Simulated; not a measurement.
Isolated molecules relaxed with PBE0-D4/def2-TZVP; ΔE leaves out vibrations. CCSD(T)/CBS is the MP2 limit (def2-TZVPP, def2-QZVPP) plus CCSD(T) − MP2 in def2-TZVPP, frozen cores. This one scheme is used for every species. One conformer a species, not always the lowest.

Reaction (ligand exchange at the Si–C bond): `C#C[Si](N)(O)S` + HCl → `N[Si](O)(S)Cl` + `C#C`

```csv
species,CCSD(T)/CBS(def2) energy (Eh)
`C#C[Si](N)(O)S`,-895.91978
HCl,-460.38127
`N[Si](O)(S)Cl`,-1279.09871
`C#C`,-77.22717
```

(1) Work out ΔE.

(2) What do rigid-rotor, harmonic-oscillator terms from PBE0-D4/def2-TZVP frequencies (298.15 K, 1 bar) make of the CCSD(T)/CBS value? (An estimate is asked.)

Largest T1 diagnostic among the species: 0.013.

Results:

(1) ΔE = (-1279.09871) + (-77.22717) − (-895.91978) − (-460.38127) = -0.02483 Eh = -65.2 kJ/mol.

(2) The calculation gave: ΔZPE = +7.0 kJ/mol, ΔH = -60.1 kJ/mol, ΔS = -6 J/(mol·K), ΔG = -58.1 kJ/mol.

From BLYP to BHLYP (50 % exact exchange), in def2-TZVPP and without D4, ΔE moves by −5.6 kJ/mol. Leaving LDA and LC-ωPBE aside and taking each functional with its dispersion term where it has one, the values, not all of them listed here, spread over 6.8 kJ/mol, from ωB97M-V to BLYP-D4.

Wall-clock times of runs on species here (2 to 11 atoms): BLYP-D4/def2-TZVPP single point (4 runs), 0.2 to 3 s each; PBE0-D4/def2-TZVP vibrational analysis (4 runs), 1.5 s to 3.8 min each. They ran on 2 to 4 threads of AMD EPYC 9R45 or Arm Neoverse V1 (where recorded). Some hosts were shared, and the program was a development build.
